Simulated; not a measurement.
Reaction (ligand exchange at a B–C bond): `CCCBN` + `[SiH3][SeH]` → `NB[Se][SiH3]` + propane

Isolated molecules relaxed with PBE0-D4/def2-TZVP; ΔE leaves out vibrations. CCSD(T)/CBS is the MP2 limit (def2-TZVPP, def2-QZVPP) plus CCSD(T) − MP2 in def2-TZVPP, frozen cores. DFT in def2-TZVPP. B3LYP here is the variant with VWN-RPA as its local correlation; programs differ in this. For Se outer-core shells are correlated without core-valence functions, which leaves a few kJ/mol of doubt a bond. Scalar relativity is left out up to krypton. One conformer a species, not always the lowest.

`CCCBN`:

```xyz
15

C     0.224   -1.844   -0.845
C    -0.747   -0.675   -0.822
C    -0.651    0.173    0.451
B     0.671    1.013    0.602
N     0.646    2.321    1.076
H     0.036   -2.520   -0.006
H     0.128   -2.423   -1.766
H     1.260   -1.506   -0.768
H    -1.768   -1.059   -0.928
H    -0.575   -0.042   -1.700
H    -0.715   -0.502    1.318
H    -1.529    0.828    0.527
H     1.750    0.562    0.325
H    -0.204    2.797    1.333
H     1.473    2.878    1.203
```

`[SiH3][SeH]`:

```xyz
6

Si   -0.191    0.415    0.351
Se    0.573   -0.490   -1.596
H    -1.478   -0.196    0.766
H    -0.387    1.853    0.051
H     0.797    0.255    1.447
H     0.684   -1.836   -1.019
```

`NB[Se][SiH3]`:

```xyz
10

N    -1.170   -1.091    0.373
B     0.136   -1.411    0.712
Se    1.719   -0.324    0.308
Si    0.742    1.501   -0.623
H    -1.936   -1.700    0.607
H    -1.449   -0.278   -0.149
H     0.366   -2.427    1.295
H     0.056    2.338    0.396
H    -0.273    1.100   -1.637
H     1.808    2.293   -1.282
```

`CCC`:

Z-matrix (Å, degrees):
```
C
C 1 1.519
H 1 1.094 2 111.1
H 1 1.094 2 111.1 3 119.5
H 1 1.093 2 111.7 3 -120.3
C 2 1.519 1 112.7 3 -59.7
H 2 1.095 1 109.5 3 178.2
H 2 1.095 1 109.5 3 62.4
H 6 1.094 2 111.0 1 59.7
H 6 1.093 2 111.7 1 -180.0
H 6 1.094 2 111.1 1 -59.7
```

Task: Is it downhill or uphill in electronic energy at CCSD(T)/CBS, and by how much? (An estimate is asked.)

Result: The calculation gave: Downhill: ΔE = -0.73 eV.

Task: What do these levels give: PBE, PBE0, B3LYP, HF/def2-QZVPP, MP2/def2-QZVPP, HF/CBS(def2)? (An estimate is asked.)

Result: The calculation gave: PBE -0.73, PBE0 -0.72, B3LYP -0.69, HF/def2-QZVPP -0.66, MP2/def2-QZVPP -0.79, HF/CBS(def2) -0.66 eV.

Largest T1 diagnostic among the species: 0.011.

The D4 term adds −0.04 eV with B3LYP and −0.02 eV with PBE0; it sums over pairs of atoms, weighted by their polarisabilities, and B3LYP, whose exchange is more repulsive, gets the larger term. In def2-TZVPP, CCSD(T) changes the Hartree–Fock value by −0.05 eV (the triples alone add −0.02 eV) and MP2 changes it by −0.11 eV.

Wall times of runs on species here (6 to 15 atoms): PBE0-D4/def2-TZVPP single point (4 runs), 1.4 to 3.3 s each on 2 to 4 threads; PBE0-D4/def2-TZVP relaxation (4 runs), 6.5 to 37 s each on 2 to 4 threads; MP2/def2-QZVPP single point (4 runs), 7.5 to 25 s each on 2 to 4 threads; PBE0-D4/def2-TZVP vibrational analysis (2 runs), 33 s to 1.7 min each on 2 threads; CCSD(T)/def2-TZVPP single point (4 runs), 10 s to 10 min each on 2 to 4 threads. They ran on Arm Neoverse V1 or Arm Neoverse V2 (where recorded). Some hosts were shared, and the program was a development build.
